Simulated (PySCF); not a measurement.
**`Nc1cccc(B(F)F)c1`, C₆H₆BF₂N**

Geometry:
| atom | x (Å) | y (Å) | z (Å) |
| --- | --- | --- | --- |
| N1 | 2.506 | -0.788 | 0.155 |
| C2 | 1.278 | -0.169 | 0.107 |
| C3 | 1.182 | 1.226 | 0.108 |
| C4 | -0.047 | 1.844 | -0.012 |
| C5 | -1.202 | 1.094 | -0.137 |
| C6 | -1.139 | -0.305 | -0.139 |
| B7 | -2.424 | -1.160 | -0.275 |
| F8 | -2.416 | -2.484 | -0.259 |
| F9 | -3.632 | -0.642 | -0.414 |
| C10 | 0.109 | -0.918 | -0.013 |
| H11 | 3.277 | -0.247 | 0.510 |
| H12 | 2.514 | -1.762 | 0.405 |
| H13 | 2.082 | 1.817 | 0.204 |
| H14 | -0.103 | 2.923 | -0.005 |
| H15 | -2.162 | 1.577 | -0.233 |
| H16 | 0.169 | -1.996 | -0.011 |

Method: quadratic response PBE0/def2-SVPD first hyperpolarisability, Taylor convention, gas phase (PySCF). Geometry: GFN2-xTB.

**Question.** Give the tensor of the static β(0;0,0) in the axes of these coordinates.

**Answer.** In au, Taylor convention; rows are the first index (the induced dipole):
|  | xx | yy | zz | xy | xz | yz |
| --- | --- | --- | --- | --- | --- | --- |
| x | +251.7 | +107.2 | +1.6 | -5.5 | +12.7 | +4.6 |
| y | -5.5 | -24.7 | -6.5 | +107.2 | +4.6 | +4.0 |
| z | +12.7 | +4.0 | -2.1 | +4.6 | +1.6 | -6.5 |

Norm of βᵢ = ⅓ Σⱼ (βᵢⱼⱼ + βⱼᵢⱼ + βⱼⱼᵢ): 362.7 au, hyper-Rayleigh value 139.6 au.

The PySCF run behind this (16 atoms in its input) took 59 s on one thread of Arm Neoverse V2, with a peak memory of 1 GiB. The host was shared with other jobs, which can slow a run.
